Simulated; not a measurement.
The numbers below are computed, except where a source is named.
Species: Sg. Configuration: [Rn] 5f12 6d6 7s2 (not the ground configuration). Level of theory: scalar-relativistic Kohn-Sham, r2SCAN, spin-unpolarised, spherical densities, finite nucleus; meta-GGA in the generalised Kohn-Sham scheme; Fermi nuclear charge, rms radius 5.97 fm (estimated from 0.836 A^(1/3) + 0.57 fm) (a radial shooting solver on a logarithmic mesh with Libxc functionals).

Normalised radial functions P(r) = r R(r), r in bohr:

r              5d       6p       6d
0.002269   0.0005   0.0156   0.0002
0.002663   0.0008   0.0198   0.0002
0.0031     0.0012   0.0248   0.0003
0.003638   0.0017   0.0313   0.0005
0.004236   0.0026   0.0389   0.0008
0.004971   0.0039   0.0486   0.0011
0.005833   0.0058   0.0605   0.0017
0.006791   0.0085   0.0739   0.0025
0.007969   0.0127   0.0904   0.0038
0.009277   0.0185   0.1083   0.0055
0.01089    0.0272   0.1291   0.0081
0.01278    0.0398   0.1512   0.0118
0.01487    0.0567   0.1720   0.0168
0.01745    0.0812   0.1917   0.0240
0.02032    0.1128   0.2053   0.0333
0.02384    0.1567   0.2103   0.0463
0.02798    0.2131   0.2010   0.0630
0.03257    0.2790   0.1743   0.0824
0.03823    0.3596   0.1240   0.1061
0.0445     0.4421   0.0541   0.1303
0.05222    0.5255  -0.0384   0.1547
0.06129    0.5891  -0.1391   0.1730
0.07135    0.6109  -0.2247   0.1787
0.08372    0.5686  -0.2793   0.1651
0.09825    0.4378  -0.2721   0.1252
0.1144     0.2234  -0.1928   0.0606
0.1342    -0.0813  -0.0382  -0.0302
0.1563    -0.4016   0.1454  -0.1241
0.1834    -0.6936   0.3170  -0.2069
0.2152    -0.8435   0.3932  -0.2438
0.2505    -0.7800   0.3272  -0.2141
0.294     -0.4696   0.1096  -0.1088
0.3422     0.0125  -0.1782   0.0433
0.4016     0.6005  -0.4517   0.2145
0.4713     1.1132  -0.5685   0.3377
0.5487     1.4041  -0.4637   0.3624
0.6439     1.4458  -0.1412   0.2691
0.7496     1.2682   0.2735   0.0822
0.8797     0.9530   0.6877  -0.1718
1.032      0.6197   0.9617  -0.4250
1.202      0.3599   1.0422  -0.6163
1.41       0.1751   0.9547  -0.7362
1.642      0.0758   0.7669  -0.7674
1.927      0.0263   0.5348  -0.7270
2.261      0.0075   0.3278  -0.6355
2.632      0.0018   0.1825  -0.5244
3.089      0.0003   0.0861  -0.4017
3.596      0.0000   0.0367  -0.2929
4.22       0.0000   0.0126  -0.1954
4.952      0.0000   0.0035  -0.1199
5.765      0.0000   0.0008  -0.0692
6.765      0.0000   0.0001  -0.0350
7.876      0.0000   0.0000  -0.0164
9.242      0.0000   0.0000  -0.0065

5d: eigenvalue -210.12 eV, 2 radial nodes at r = 0.129, 0.341 bohr, <r> = 0.658 bohr, 90 % of the charge inside 0.949 bohr. 6p: eigenvalue -46.723 eV, 4 radial nodes at r = 0.0490, 0.139, 0.312, 0.680 bohr, <r> = 1.33 bohr, 90 % of the charge inside 1.91 bohr. 6d: eigenvalue -5.487 eV, 3 radial nodes at r = 0.128, 0.329, 0.791 bohr, <r> = 2.10 bohr, 90 % of the charge inside 3.27 bohr.

Timing: the calculation behind this took 0.18 s of wall time on one thread (processor not recorded).
